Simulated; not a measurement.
Program: an electronic-structure code. Geometries: PBE0-D4/def2-TZVP. ΔE: electronic, gas phase. CBS: MP2 limit from def2 TZ/QZ plus the TZ coupled-cluster correction, frozen cores. DFT in def2-TZVPP. B3LYP here is the variant with VWN-RPA as its local correlation; programs differ in this. For Ga outer-core shells are correlated without core-valence functions, which leaves a few kJ/mol of doubt a bond. Scalar relativity is left out up to krypton. Each species was taken in one conformer, which may not be the lowest.

Consider the formal exchange of groups at a Ga–C bond: `N#[C][GaH][OH]` + `CC(C)[CH2][AlH2]` → `[OH][GaH][CH2][AlH2]` + `CC(C)C#N`.

Task: Is it downhill or uphill in electronic energy at CCSD(T)/CBS, and by how much? (Estimate.)

Result: the program gave: Downhill: ΔE = -0.20 eV.

Task: What do these levels give: B3LYP-D4, PBE, r2SCAN, PBE0, SCS-MP2/def2-TZVPP, CCSD/CBS(def2)? (Best estimate.)

Result: the program gave: B3LYP-D4 -0.22, PBE -0.29, r2SCAN -0.26, PBE0 -0.27, SCS-MP2/def2-TZVPP -0.14, CCSD/CBS(def2) -0.20 eV.

Largest T1 diagnostic among the species: 0.015.

The D4 term adds +0.03 eV with B3LYP and +0.02 eV with PBE0; it sums over pairs of atoms, weighted by their polarisabilities, and B3LYP, whose exchange is more repulsive, gets the larger term.

Wall-clock times of runs on species here (6 to 16 atoms): PBE0-D4/def2-TZVPP single point (4 runs), 1.8 to 12 s each; PBE0-D4/def2-TZVP vibrational analysis (3 runs), 1.7 to 8.3 min each. They ran on 2 to 4 threads of various AMD EPYC, Arm Neoverse and Intel Xeon processors (where recorded). Some hosts were shared with other jobs. The program was a development build.
